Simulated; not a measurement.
Name a neutral molecule of C, Ge, O and H with LUMO energy (PBE0/def2-TZVPP) between -0.15 and 0.15 eV and LUMO energy (ωB97M-V/def2-TZVPP) between 1.50 and 1.80 eV (PBE0-D4/def2-TZVP geometry).

`[OH][GeH2][CH2][GeH2][OH]` (-0.06 eV, 1.59 eV). Other molecules can fit too; these were computed, each in one conformer that needn't be the lowest.

Wall-clock time of a run on this molecule: PBE0-D4/def2-TZVP relaxation, 1.7 min. It ran on one NVIDIA H100 GPU, with 2 threads of AMD EPYC 7R13. Shared host and GPU; development build.
